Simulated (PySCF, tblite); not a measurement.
Isomers of [C5H10OSi]+ (charge +1 and doublet state). Calculated harmonic vibrations of the isolated species, GFN2-xTB (tblite), most abundant isotopes, no scaling. Against measured fundamentals such values can be off by several per cent, at times by over 20. Modes of hydrogen on silicon can be 10 to 20 % off. One conformer each. Open shells enter through the occupations alone, without spin polarisation, and single modes of such species can be off by tens of per cent.

Electronic energies: B3LYP/pcH-1 single points on the GFN2-xTB geometries (PySCF, gas phase).

```tsv
SMILES	electronic energy, lowest = 0 (kJ/mol)
C[C@H]1[CH+][CH]C[SiH2]O1	0.0
OC[C@H]1[CH+][CH]C[SiH2]1	105.8
[SiH3]O[CH+][CH]C1CC1	21.1
```

**Question.** How do GFN2-xTB zero-point energies change the relative energies?

**Answer.** 
```csv
SMILES,ZPE (kJ/mol),of it from modes above 1550 cm⁻¹,electronic (kJ/mol),"with ZPE, lowest = 0 (kJ/mol)",lowest mode (cm⁻¹),rings
C[C@H]1[CH+][CH]C[SiH2]O1,347.7,173.1,0.0,0.0,68,1
[SiH3]O[CH+][CH]C1CC1,338.4,170.1,21.1,11.7,64,1
OC[C@H]1[CH+][CH]C[SiH2]1,343.7,173.8,105.8,101.8,89,1
```

The zero-point energies span 9.3 kJ/mol, from `[SiH3]O[CH+][CH]C1CC1` to `C[C@H]1[CH+][CH]C[SiH2]O1`. The order is unchanged.

**Question.** And how do the electronic energies of GFN2-xTB itself compare?

**Answer.** `C[C@H]1[CH+][CH]C[SiH2]O1` 0.0; `[SiH3]O[CH+][CH]C1CC1` 28.7; `OC[C@H]1[CH+][CH]C[SiH2]1` 161.8 kJ/mol, lowest = 0. Against the energies above, taken from the same isomer `C[C@H]1[CH+][CH]C[SiH2]O1`, the largest difference is 56.0 kJ/mol.

Wall times with 17 atoms in the input: PySCF (3 runs), 44 to 89 s each. They ran on one thread of various AMD EPYC and Arm Neoverse processors. The times give a sense of scale. The hosts were shared with other jobs, which can slow a run.
